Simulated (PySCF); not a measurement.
Geometry (Å), X unknown:
```
atom      x      y      z
  X1  -0.08   0.01   2.54
  C2  -0.15   0.02   4.50
  O3  -0.19   0.02   5.63
  C4  -0.02   0.00   0.51
  C5  -1.19  -0.13  -0.26
  C6  -1.14  -0.13  -1.66
  C7   0.08  -0.01  -2.32
  C8   1.25   0.11  -1.58
  C9   1.20   0.12  -0.19
 H10  -2.16  -0.22   0.23
 H11  -2.07  -0.23  -2.23
 H12   0.11  -0.02  -3.41
 H13   2.21   0.20  -2.09
 H14   2.14   0.22   0.37
```

Total charge 0, multiplicity 1, PBE0-D3(BJ)/def2-SVP geometry.

GIAO shieldings of the other atoms, PBE0, x2c-TZVPall-2c with free s on X and pcSseg-1 elsewhere, two-component X2C with screened spin–orbit coupling, gas phase (PySCF).

| atoms | spin-free (ppm) | with spin–orbit (ppm) |
| --- | --- | --- |
| O3 | -34.1 | -37.4 |
| C2 | 8.9 | -15.8 |
| C4 | 27.4 | 14.5 |
| C5/C9 | 40.3 | 38.3 |
| C6/C8 | 51.4 | 51.9 |
| C7 | 49.8 | 49.8 |
| H10/H14 | 23.62 | 23.76 |
| H11/H13 | 23.94 | 23.81 |
| H12 | 23.85 | 23.95 |

The difference holds spin–orbit coupling.

Q: What is X, and roughly what is its own shielding with spin–orbit coupling?

A: X is gold (Au); σ = 11049 ppm at X1. The compound is Au(CO)Ph ([O+]#[C-]->[Au][c]1ccccc1, C$_{7}$H$_{5}$AuO).

Of two timed runs behind this (inputs of 14 atoms), the shorter took 2.8 min of wall time and the longer 12 min, on one thread of Arm Neoverse V1. The hosts were shared, so the times are rough.
